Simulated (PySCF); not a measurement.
# Electron correlation in Rn⁺ (radon, charge +1)

[Xe] 4f14 5d10 6s1 6p6, 2S determinant (an excited configuration). Calculation: PySCF 2.14, in x2c-TZVPPall with one added diffuse shell each of s, p, d, f type (12s8p7d4f, 99 functions); scalar relativity by spin-free X2C-1e. Frozen: [Kr] 4d10 4f14; 25 electrons correlated.

MP2 pair energies summed by pair of shells (mhartree):

| pair | energy | share (%) |
| --- | --- | --- |
| 5d-5d | -244.25 | 34.6 |
| 5d-6p | -156.81 | 22.2 |
| 6p-6p | -151.73 | 21.5 |
| 5p-5d | -55.37 | 7.8 |
| 5p-5p | -20.83 | 3.0 |
| 5d-6s | -19.25 | 2.7 |
| 6s-6p | -16.22 | 2.3 |
| 5s-5d | -15.78 | 2.2 |
| 5p-6p | -11.90 | 1.7 |
| 5s-5p | -6.61 | 0.9 |
| 5p-6s | -3.75 | 0.5 |
| 5s-5s | -1.94 | 0.3 |
| 5s-6p | -1.02 | 0.1 |
| 5s-6s | -0.41 | 0.1 |

Total MP2 correlation energy: -705.87 mhartree.

Same-spin part -240.57 and opposite-spin part -465.29 mhartree; SCS-MP2 scales them by 1/3 and 6/5 to -638.54 mhartree.

This basis was not built for core-valence correlation, so the inner-shell part is incomplete.

Run time: the PySCF run behind this took 1.2 s of wall time on one thread of Arm Neoverse V1. The host was shared with other jobs. Work shared with other runs, such as the integrals, isn't counted.
